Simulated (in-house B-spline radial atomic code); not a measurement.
**Hs¹⁰⁺: [Ne] 3s2 (3p1/2)2 (3p3/2)3 3d10 4s2 4p6 4d10 4f14 5s2 5p6 5d10 5f13 6s2 6p6 (with a hole in an inner shell)**

Method: Dirac-Hartree-Fock, average of the jj configuration, Fermi nucleus of rms radius 5.96664 fm. Calculated with a radial B-spline atomic code at the basis-set limit.

Screening seen three ways: the hydrogenic charge with the same mean radius, Z_r = [3n² - l(l+1)]/(2<r>), the one with the same energy, Z_e = n√(-2ε), and Slater's rules. Values are occupation-weighted means over j. An effective charge above Z reflects the relativistic contraction of the inner shells.

| shell | electrons | ε (eV) | <r> (bohr) | Z_r | Z_e | Slater |
| --- | --- | --- | --- | --- | --- | --- |
| 1s | 2 | -174810 | 0.01052 | 142.62 | 113.35 | 107.70 |
| 2s | 2 | -35345 | 0.04316 | 139.01 | 101.94 | 103.85 |
| 2p | 6 | -28410 | 0.04235 | 118.07 | 91.39 | 103.85 |
| 3s | 2 | -9631.3 | 0.1136 | 118.85 | 79.82 | 97.10 |
| 3p | 5 | -7873.3 | 0.1191 | 104.93 | 72.17 | 97.10 |
| 3d | 10 | -6044.5 | 0.113 | 92.96 | 63.23 | 87.85 |
| 4s | 2 | -2878.7 | 0.2434 | 98.62 | 58.18 | 81.10 |
| 4p | 6 | -2236.1 | 0.2658 | 86.53 | 51.28 | 81.10 |
| 4d | 10 | -1608.7 | 0.2776 | 75.64 | 43.49 | 69.85 |
| 4f | 14 | -1076.2 | 0.2641 | 68.14 | 35.57 | 58.45 |
| 5s | 2 | -856.01 | 0.4865 | 77.08 | 39.66 | 51.35 |
| 5p | 6 | -638.02 | 0.5489 | 66.50 | 34.24 | 51.35 |
| 5d | 10 | -411.34 | 0.6268 | 55.04 | 27.49 | 37.85 |
| 6s | 2 | -270.98 | 0.9892 | 54.59 | 26.78 | 20.20 |
| 5f | 13 | -214.66 | 0.7462 | 42.21 | 19.86 | 26.80 |
| 6p | 6 | -203.36 | 1.158 | 45.75 | 23.20 | 20.20 |

The least bound orbital is 6p3/2 at -189.9 eV, and it is also the most diffuse (<r> = 1.216 bohr). The part-filled 3p shell lies below the filled 6p shell in orbital energy.

For the 1s electron the small component carries 18.8 % of the norm, the zero-frequency Breit interaction raises the level by 911.5 eV, self-energy by 702.7 eV, and vacuum polarisation lowers it by 229.6 eV.

Time and hardware: the run behind this took 1.3 s of wall time on one thread (processor not recorded).
